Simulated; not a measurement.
Reactions of C₂H₈SiTe, SMILES `CC[Te][SiH3]`.

Isolated molecules relaxed with PBE0-D4/def2-TZVP; ΔE leaves out vibrations. CCSD(T)/CBS adds triple-zeta CCSD(T) − MP2 to the extrapolated MP2 energy (def2 sets, frozen cores). This one scheme is used for every species. DFT in def2-TZVPP. def2 core potentials past Kr. For Br, Ga, Hf, I, In, Te outer-core shells are correlated without core-valence functions, which leaves a few kJ/mol of doubt a bond. Scalar relativity is left out up to krypton. One conformer a species, not always the lowest.

```tsv
reaction	ωB97M-V (kcal/mol)	ωB97X-V (kcal/mol)	PBE-D4 (kcal/mol)
`CC[Te][SiH3]` + `[OH][Ga]([Cl])[Cl]` → `[SiH3][O][Ga]([Cl])[Cl]` + `CC[TeH]`	-9.5	-9.6	-4.5
`CC[Te][SiH3]` + `C[SiH](C)I` → `C[SiH]([SiH3])I` + `CC[Te]C`	24.0	22.5	20.9
`CC[Te][SiH3]` + `C[SiH2]C=N` → `N=C[Te][SiH3]` + `CC[SiH2]C`	-4.1	-3.9	-7.2
`CC[Te][SiH3]` + `C=CCCCl` → `[SiH3][Te]CCl` + `C=CCCC`	4.3	4.2	4.0
`CC[Te][SiH3]` + `COCN` → `NCOC[SiH3]` + `CC[TeH]`	18.1	18.4	19.9
`CC[Te][SiH3]` + `[OH][Hf]([Cl])([Cl])[Cl]` → `[SiH3][O][Hf]([Cl])([Cl])[Cl]` + `CC[TeH]`	-12.4	-12.5	-8.4
`CC[Te][SiH3]` + `C[Si](O)(O)Br` → `C[Si](O)(Br)O[SiH3]` + `CC[TeH]`	-11.4	-11.4	-6.6
`CC[Te][SiH3]` + `C=N` → `N=C[Te][SiH3]` + `CC`	-3.7	-3.7	-7.8
`CC[Te][SiH3]` + `[NH2][InH2]` → `C[CH2][InH][NH2]` + `[SiH3][TeH]`	-1.7	-1.5	-1.1
`CC[Te][SiH3]` + `FBN[SiH3]` → `FBN([SiH3])[SiH3]` + `CC[TeH]`	2.6	2.9	5.9
```

(1) Give the CCSD(T)/CBS values in the same order. (Best estimate.)

Largest T1 diagnostic: 0.016, for `[NH2][InH2]`.

Results:

(1) Computed: -8.8, 22.5, -3.6, 4.5, 19.6, -12.1, -10.8, -3.3, -1.8, 3.4 kcal/mol.

Wall times of runs on species here (5 to 15 atoms): PBE-D4/def2-TZVPP single point (26 runs), 0.75 to 17 s each on 2 to 4 threads, plus one NVIDIA H100 GPU for 2 of the runs; PBE0-D4/def2-TZVP vibrational analysis (20 runs), 11 s to 5.2 min each on 2 to 4 threads, plus one NVIDIA H100 GPU for 2 of the runs. They ran on various AMD EPYC, Arm Neoverse and Intel Xeon processors (where recorded). Some hosts and some GPUs were shared, and the program was a development build.
